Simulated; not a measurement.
One geometry of C12H8F6IP (relaxed from a model of dibenziodolium hexafluorophosphate, whose bonding it doesn't keep), several levels of theory.

```yaml
crystal:
  periodic: [false, false, false]
  atoms:
    - {symbol: F, position_ang: [1.570223, 1.226925, 3.354564]}
    - {symbol: P, position_ang: [1.586626, -0.171126, 2.563234]}
    - {symbol: F, position_ang: [3.043615, 0.217219, 1.992718]}
    - {symbol: F, position_ang: [0.999608, 1.396987, 0.757781]}
    - {symbol: F, position_ang: [2.001907, -1.148898, 3.736316]}
    - {symbol: F, position_ang: [1.467939, -1.240526, 1.356654]}
    - {symbol: F, position_ang: [-0.014912, -0.223207, 2.699681]}
    - {symbol: C, position_ang: [-3.292064, -1.018376, 1.171664]}
    - {symbol: C, position_ang: [-2.380301, -1.946665, 0.648907]}
    - {symbol: C, position_ang: [-1.296161, -1.500227, -0.114617]}
    - {symbol: C, position_ang: [-1.093039, -0.126873, -0.373598]}
    - {symbol: C, position_ang: [-2.035804, 0.786734, 0.147344]}
    - {symbol: C, position_ang: [-3.125337, 0.350126, 0.916522]}
    - {symbol: I, position_ang: [-1.886832, 2.864620, -0.268867]}
    - {symbol: C, position_ang: [1.145248, 1.014884, -0.552012]}
    - {symbol: C, position_ang: [2.328074, 1.356698, -1.200685]}
    - {symbol: C, position_ang: [2.492259, 0.955949, -2.535412]}
    - {symbol: C, position_ang: [1.483218, 0.219186, -3.175084]}
    - {symbol: C, position_ang: [0.309458, -0.117724, -2.484912]}
    - {symbol: C, position_ang: [0.108642, 0.279394, -1.147226]}
    - {symbol: H, position_ang: [-4.144405, -1.354700, 1.781246]}
    - {symbol: H, position_ang: [-2.506906, -3.021774, 0.844749]}
    - {symbol: H, position_ang: [-0.557809, -2.217494, -0.502811]}
    - {symbol: H, position_ang: [-3.846275, 1.080035, 1.310631]}
    - {symbol: H, position_ang: [3.098438, 1.915416, -0.651922]}
    - {symbol: H, position_ang: [3.416856, 1.216808, -3.071316]}
    - {symbol: H, position_ang: [1.611254, -0.098030, -4.220448]}
    - {symbol: H, position_ang: [-0.483548, -0.695351, -2.983122]}
basis:
  gaussian: {orbitals: def2-SVP, initial_orbitals: start.molden}
hamiltonian: {xc: {text: "exchange = 0.85*pbe_x + 0.15*exact_x\ncorrelation = pbe_c"}}
scf: {omitted_lower_state_checks: [starts]}
output: {orbitals: {seedname: orbitals}}
```

The file start.molden holds the orbitals of an earlier run on this structure, at another level or in another basis.

```sh
$ dft run in.yaml --threads 2 --pin off --events-out ev --progress --plain --max-ram 32768MiB --backend cuda --devices 0, --max-vram 18GiB
```

Shortened log:

```
Functional definition: unnamed
3433 factors; integrals over basis functions are off by at most 1.2e-3 eV
mean field evaluation 1: about -46208.2522 eV, gradient 2.7e1 eV
mean field evaluation 2: about -46208.8918 eV, gradient 6.2e-1 eV
mean field evaluation 4: about -46209.3012 eV, gradient 2.3e-3 eV
mean field -46209.30116588 eV, -1698.1604960569 hartree, gradient 2.2e-5 eV, S^2 0.000000; 0 other end points of the search recorded, 0 dependent functions left out
reference -46209.30120927 eV, -1698.1604976514 hartree; 87, 87 occupied and 249, 249 virtual orbitals, 3433 factors
Total energy: -46209.30120927 eV, -1698.1604976514 hartree
Checks for a lower state left out: starts
```

Run time 6.5 s (2 threads of AMD EPYC 7R13 on a shared host and a share (18 GiB) of an NVIDIA H100 80GB HBM3).

As the first input, with `hamiltonian: {xc: {text: "exchange = 0.50*pbe_x + 0.50*exact_x\ncorrelation = pbe_c"}}` (abridged; 7 s):

```
Functional definition: unnamed
mean field -46213.25077039 eV, -1698.3056413452 hartree, gradient 1.9e-5 eV, S^2 0.000000
Total energy: -46213.25079746 eV, -1698.3056423400 hartree
Checks for a lower state left out: starts
```

First input, but with `gaussian: {orbitals: def2-TZVP, fitting: {mean_field: def2-universal-jkfit}, initial_orbitals: start.molden}`, `hamiltonian: {xc: {name: LC-wPBE}}` (abridged; 8.5 s):

```
Functional definition: LC-wPBE
mean field -46261.21071809 eV, -1700.0681369151 hartree, gradient 2.0e-5 eV, S^2 0.000000
Total energy: -46261.21071810 eV, -1700.0681369154 hartree
Checks for a lower state left out: starts
```

As the first input, with `hamiltonian: {xc: pbe}`, `correlation: {method: rpa}` and without the key `output` (abridged; 6.5 s):

```
Functional definition: PBE
mean field -46207.96354881 eV, -1698.1113395362 hartree, gradient 1.1e-6 eV, S^2 0.000000
27 core orbitals not correlated: weight in the atoms' cores, before any rotation towards them, 1.000 or more for the frozen orbitals, at most 0.000 for the correlated occupied ones
Total energy: -46163.18062820 eV, -1696.4655975586 hartree
Checks for a lower state left out: starts
```

The first input with `hamiltonian: {xc: {text: "exchange = 0.95*pbe_x + 0.05*exact_x\ncorrelation = pbe_c"}}` (abridged; 4.1 s):

```
Functional definition: unnamed
mean field -46208.38395246 eV, -1698.1267890853 hartree, gradient 1.9e-5 eV, S^2 0.000000
Total energy: -46208.38399949 eV, -1698.1267908137 hartree
Checks for a lower state left out: starts
```

Geometry: PBE-D4/def2-SVP.

In the def2 sets I takes a core potential; there is no spin–orbit coupling. LC-ωPBE has ω = 0.4 bohr⁻¹. Correlated methods freeze 27 core orbitals; core or outer-core shells of I are correlated, in sets that lack core-valence functions. Single mean-field runs in def2-TZVP are fitted with def2-universal-jkfit. In the singlet geometry the species has come apart into loosely held pieces.
